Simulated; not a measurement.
Consider the formal exchange of groups at the Sn–N bond: `[NH2][Sn]([F])([F])[Cl]` + `C#C` → `C#[C][Sn]([F])([F])[Cl]` + NH₃.

Program: an electronic-structure code. Geometries: PBE0-D4/def2-TZVP. ΔE: electronic, gas phase. CBS: MP2 limit from def2 TZ/QZ plus the TZ coupled-cluster correction, frozen cores. This one scheme is used for every species. DFT in def2-TZVPP. HSE06 is defined as in plane-wave codes. Elements past krypton have def2 core potentials. For Sn outer-core shells are correlated without core-valence functions, which leaves a few kJ/mol of doubt a bond. Each species was taken in one conformer, which may not be the lowest.

| level | ΔE (kJ/mol) | difference from CCSD(T)/CBS |
| --- | --- | --- |
| LDA (SPW92) | 1.7 | 7.7 |
| B97M-V | -5.9 | 0.1 |
| r2SCANh-D4 | -3.2 | 2.8 |
| CAM-B3LYP-D4 | -1.5 | 4.5 |
| ωB97X-V | -3.4 | 2.6 |
| PBE | -1.6 | 4.4 |
| revPBE | -3.1 | 2.9 |
| BLYP | 1.3 | 7.3 |
| PBE0 | -4.5 | 1.5 |
| HSE06 | -4.5 | 1.5 |
| LC-ωPBE | -3.3 | 2.7 |
| HF/def2-TZVPP | -7.2 | -1.2 |
| SCS-MP2/def2-TZVPP | -10.5 | -4.5 |
| HF/def2-QZVPP | -7.1 | -1.1 |
| SCS-MP2/def2-QZVPP | -8.5 | -2.5 |
| CCSD/CBS(def2) | -5.5 | 0.5 |
| CCSD(T)/CBS | -6.0 | 0 |

Largest T1 diagnostic among the species: 0.014.

From BLYP to BHLYP (50 % exact exchange), in def2-TZVPP and without D4, ΔE moves by −4.8 kJ/mol. Leaving LDA and LC-ωPBE aside and taking each functional with its dispersion term where it has one, the values, not all of them listed here, spread over 8.8 kJ/mol, from PBE-QIDH to BLYP-D4. LDA lies +3.2 kJ/mol from PBE without D4.

CCSD(T)/CBS has its own doubt, a few kJ/mol and more with outer-core shells, so smaller differences from it don't rank the levels.

Wall-clock times of runs on species here (4 to 7 atoms): BLYP-D4/def2-TZVPP single point (4 runs), 0.35 to 1.9 s each on 2 to 4 threads; B3LYP-D4/def2-TZVPP single point (4 runs), 0.45 to 4.4 s each on 2 to 4 threads; CCSD(T)/def2-QZVPP single point (2 runs), 10 s each on 2 threads; CCSD(T)/def2-TZVPP single point (4 runs), 1.1 s to 3.8 min each on 2 to 4 threads. They ran on AMD EPYC 7R13 or Arm Neoverse V2 (where recorded). Some hosts were shared, so the times are rough. The program was a development build.
